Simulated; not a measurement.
Results of a calculation; reference values are marked as such.
Kinetic energies: the exact non-interacting value of the Kohn-Sham orbitals and orbital-free approximations, in hartree. Species: Rn3+ [Hg] 6p3; Bk4+ [Rn] 5f7; Ru3+ [Kr] 4d5; Ac3+ [Rn]; Li2+ 1s1. Level of theory: non-relativistic Kohn-Sham, exchange-only LDA, spin-polarised, spherical densities, point nucleus (a radial shooting solver on a logarithmic mesh with Libxc functionals). Every spin shell is full or empty, so the densities are truly spherical. Functionals are evaluated on that one density, not self-consistently.

functional         Rn3+     Bk4+     Ru3+     Ac3+     Li2+
exact           21850.3  29080.6  4433.12  23706.0  4.36812
Thomas-Fermi      20868    27823   4189.5    22652   3.9973
TF + vW           28413    37468   6111.8    30744   8.3655
TF + vW/9         21706    28895   4403.0    23551   4.4827
TF + vW/5         22377    29752   4573.9    24270   4.8710
LC94              21858    29092   4436.4    23715   4.4612
Perdew 92         21708    28897   4403.5    23553   4.4836
LKT               25234    33387   5327.4    27330   7.0943
PG1               24486    32431   5137.3    26528   6.7734
DePristo-Kress    21809    29025   4430.0    23661   4.4889
Ernzerhof         21750    28950   4416.5    23598   4.6522

Run times: 5 timed runs behind this took 0.05 to 0.27 s of wall time each (median 0.24 s), on one thread (processor not recorded).
